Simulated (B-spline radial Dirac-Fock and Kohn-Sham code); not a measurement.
Magnetic form factor of the 4f shell of Md⁴⁶⁺

System: mendelevium as Md⁴⁶⁺, [Kr] 4d10 4f9.

Input file task.json (cfg lists n, l and occupation; rrms is the nuclear radius in fm):

```json
{"items": [{
  "Z": 101,
  "q": 46,
  "cfg": [[1, 0, 2], [2, 0, 2], [2, 1, 6], [3, 0, 2], [3, 1, 6], [3, 2, 10], [4, 0, 2], [4, 1, 6], [4, 2, 10], [4, 3, 9]],
  "A": 258,
  "rrms": 5.8921,
  "do": ["scatter"],
  "s": [0.0, 0.05, 0.1, 0.15, 0.2, 0.25, 0.3, 0.35, 0.4, 0.45, 0.5, 0.6, 0.7, 0.8, 0.9, 1.0, 1.1, 1.2, 1.4, 1.6, 1.8, 2.0, 2.5, 3.0, 3.5, 4.0, 5.0, 6.0],
  "pz": [0, 0.1, 0.2, 0.3, 0.4, 0.5, 0.6, 0.8, 1.0, 1.2, 1.4, 1.6, 1.8, 2.0, 2.5, 3.0, 4.0, 5.0, 7.0, 10.0, 15.0, 20.0, 30.0, 40.0, 60.0, 100.0],
  "hv_scatter": [2000, 8047.8, 20000, 30000, 50000, 100000, 500000, 1000000]
}]}
```

Launch: `python xray_run.py task.json out`

Method: Dirac-Fock densities. Computed with a radial B-spline solver. ⟨j_K⟩ is the integral of the 4f radial density with the spherical Bessel function j_K(4πsr), s = sin θ/λ.

Hund's rules give S = 5/2, L = 5, J = 15/2 for 4f9, so g = 1.333, and the dipole approximation is F = ⟨j0⟩ + C₂⟨j2⟩ with C₂ = (2 − g)/g = 0.500.

```tsv
s (Å⁻¹)	⟨j0⟩	⟨j2⟩	⟨j4⟩	⟨j6⟩	F (dipole)
0	1.0000	0.0000	0.0000	0.0000	1.0000
0.05	0.9984	0.0006	0.0000	0.0000	0.9987
0.1	0.9937	0.0025	0.0000	0.0000	0.9950
0.15	0.9859	0.0056	0.0000	0.0000	0.9887
0.2	0.9751	0.0099	0.0000	0.0000	0.9800
0.25	0.9613	0.0154	0.0001	0.0000	0.9690
0.3	0.9447	0.0219	0.0002	0.0000	0.9556
0.35	0.9255	0.0293	0.0003	0.0000	0.9402
0.4	0.9038	0.0377	0.0006	0.0000	0.9226
0.45	0.8797	0.0469	0.0009	0.0000	0.9031
0.5	0.8536	0.0567	0.0014	0.0000	0.8819
0.6	0.7958	0.0779	0.0027	0.0001	0.8348
0.7	0.7323	0.1004	0.0048	0.0001	0.7825
0.8	0.6649	0.1231	0.0077	0.0003	0.7264
0.9	0.5954	0.1452	0.0116	0.0006	0.6680
1	0.5257	0.1658	0.0164	0.0010	0.6086
1.1	0.4572	0.1843	0.0222	0.0017	0.5493
1.2	0.3913	0.2000	0.0289	0.0026	0.4912
1.4	0.2714	0.2219	0.0443	0.0054	0.3823
1.6	0.1716	0.2306	0.0612	0.0096	0.2869
```

Radial moments of the shell: ⟨r²⟩ = 0.08563, ⟨r⁴⟩ = 0.01174, ⟨r⁶⟩ = 0.002366 in powers of bohr.
